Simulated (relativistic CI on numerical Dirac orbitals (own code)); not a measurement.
# Es60+: sensitivity of the levels to the model

Base calculation: Dirac-Coulomb-Breit CI, separate exchange-only KLI orbitals for each configuration, a model potential for QED, unscaled Slater integrals.

Configurations in the expansion (outside the closed core [Ar] 3d10): 4s2.4p6.4d3, 4s2.4p6.4d2.4f, 4s2.4p5.4d4, 4s.4p6.4d4, 4s.4p6.4d3.4f, 4s2.4p6.4d.4f.5s, 4s2.4p6.4d2.5s, 4s2.4p6.4d2.5p, 4s2.4p6.4d2.5d, 4s2.4p5.4d3.5s, 4s2.4p6.4d.4f2, 4s2.4p6.4f3, 4s.4p6.4d.4f3, 4s2.4p6.4f2.5s, 4s2.4p6.4f2.5p, 4s2.4p6.4d.5s2, 4s2.4p6.4f.5s2, 4s.4p6.4d.4f.5s2, 4s2.4p6.5s2.5p. Double excitations out of closed p, d and f shells are left out; levels of such configurations are missing from the list, as are those of other unlisted configurations, and high levels can miss mixing partners. These lack a partner that the ground configuration has and come out too high: 4s2.4p6.4d2.5d, 4s2.4p5.4d3.5s.

Variants: (1) Breit term removed. Shifts of the energy above 4s2.4p6.4d3 2D_3/2, in eV, for the lowest level and the first level of each name with at least 55 % of one term (blank where a level changes its place among those of its configuration and J or its character, or is not in the variant):

| Level | Base | Δ(1) |
| --- | --- | --- |
| 4s2.4p6.4d3 2D_3/2 | 0.000 | 0.000 |
| 4s2.4p6.4d3 4F_5/2 | 80.474 | +1.480 |
| 4s2.4p6.4d3 4P_1/2 | 87.088 | +1.456 |
| 4s2.4p6.4d3 4F_7/2 | 166.179 | +3.004 |
| 4s2.4p6.4d3 2P_1/2 | 173.733 | +2.863 |
| 4s2.4p6.4d3 2H_11/2 | 175.670 | +3.486 |
| 4s2.4p6.4d3 2F_7/2 | 180.353 | +3.142 |
| 4s2.4p6.4d2.4f 4I°_9/2 | 379.648 | +2.774 |

At this charge energies of transitions that change n are usually good to better than 1 %, and those within a shell (Δn = 0) to a few per cent.

Ionisation energy from the two ground configurations alone: base 3947.55 eV; Breit term removed 3951.65 eV. The NIST ASD value (theoretical) is 3947 eV.

LS names give the leading component of a level, which can be under half, so a name can repeat, a term be missing and a line seem to break the LS rules.

Time and hardware: of two timed runs behind this, the shorter took 2.1 s of wall time and the longer 2.6 s, on one thread of Arm Neoverse N1. The hosts were shared, so the times are rough.
